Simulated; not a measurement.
Ligand exchange: Zr(CH3)(NH2)3 + Si2N2H8 → Zr(NH2)4 + CH9NSi2

Gas-phase species: Zr(CH3)(NH2)3, singlet; Si2N2H8 `NN([SiH3])[SiH3]`, singlet; Zr(NH2)4, singlet; CH9NSi2 `CN([SiH3])[SiH3]`, singlet. The partners trade CH3 for NH2: Zr–CH3 and N–NH2 bonds give way to Zr–NH2 and N–CH3.

Shapes, held fixed at every level: PBE0-D4/def2-TZVP. Flexible molecules stand in one conformer, not always the lowest. Programs: an electronic-structure code. The zero-point and thermal change to 298 K, harmonic and unscaled (PBE0-D4/def2-TZVP), is +3.7 kJ/mol.

(1) Estimate ΔH(298 K) of this reaction.

Answers

(1) The highest level, CCSD(T)/def2-TZVPP, gives ΔH(298 K) = -199.4 kJ/mol; the levels span -207.2 to -187.5. The column of differences is taken from that level and isn't an error. No measured value is set beside it here. For atoms past krypton def2 sets carry core potentials with scalar relativity. Outer-core shells of Zr are correlated, in sets that cover them unevenly.

```csv
level,kind,ΔH(298 K) (kJ/mol),less CCSD(T)/def2-TZVPP
SPW92/def2-TZVPP,LDA,-190.5,+8.9
PBE-D4/def2-TZVPP,GGA,-187.5,+11.9
r2SCAN-D4/def2-TZVPP,meta-GGA,-195.2,+4.2
BHLYP-D4/def2-TZVPP,global hybrid,-201.4,-2.0
MP2/def2-TZVPP,perturbation theory,-207.2,-7.8
CCSD(T)/def2-SVP,coupled cluster or CI,-198.6,+0.8
CCSD/def2-TZVPP,coupled cluster or CI,-200.1,-0.7
CCSD(T)/def2-TZVPP,coupled cluster or CI,-199.4,0.0
```

Time and hardware: 28 timed runs behind this (inputs of 12 to 14 atoms) needed 0.85 s to 24 min of wall time each (median 4.2 s), on 2 to 4 threads of various AMD EPYC, Arm Neoverse and Intel Xeon processors (where recorded), plus one NVIDIA H100 GPU for 7 of the runs. Some hosts and some GPUs were shared, so the times are rough. The program was a development build.
